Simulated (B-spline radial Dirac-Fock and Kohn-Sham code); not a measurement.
Method: multi-electron Dirac-Fock with separately optimised hole states, Breit and Lamb-shift corrections added in first order. Computed with an atomic code on a B-spline grid. The model has no electron correlation.

Question: An atom or ion in its tabulated ground configuration has these computed binding energies (the last is its least bound level). Which is it?

| level | binding energy (eV) |
| --- | --- |
| K | 152547.2 |
| L3 | 25187.2 |
| M3 | 8929.6 |
| N1 | 4987.7 |
| N2 | 4783.6 |
| N3 | 4271.4 |
| N4,5 | 3916.4 |

Answer: No⁵⁹⁺: Z = 102 with 43 electrons, [Kr] 4d7. The hydrogen-like estimate √(E/Ry) = 105.9 for the K level lies 3.9 above Z (screening lowers it, relativity raises it); the outermost level, at 3916.4 eV, fixes the charge.

Question: An atom or ion in its tabulated ground configuration has these computed binding energies (the last is its least bound level). Which is it?

| level | binding energy (eV) |
| --- | --- |
| 2s | 27329.1 |
| 2p3/2 | 20919.8 |
| 3p1/2 | 7103.2 |
| 3d3/2 | 5155.5 |
| 4d3/2 | 1556.8 |
| 4f5/2 | 1087.9 |
| 5d | 613.9 |

Answer: Es²²⁺: Z = 99 with 77 electrons, [Xe] 4f14 5d9.

Question: An atom or ion in its tabulated ground configuration has these computed binding energies (the last is its least bound level). Which is it?

```
level  binding energy (eV)
    K             118603.9
   L1              28634.3
 L2,3              25683.7
```

Answer: Th⁸¹⁺: Z = 90 with 9 electrons, [He] 2s2 2p5. The hydrogen-like estimate √(E/Ry) = 93.4 for the K level lies 3.4 above Z (screening lowers it, relativity raises it); the outermost level, at 25683.7 eV, fixes the charge.
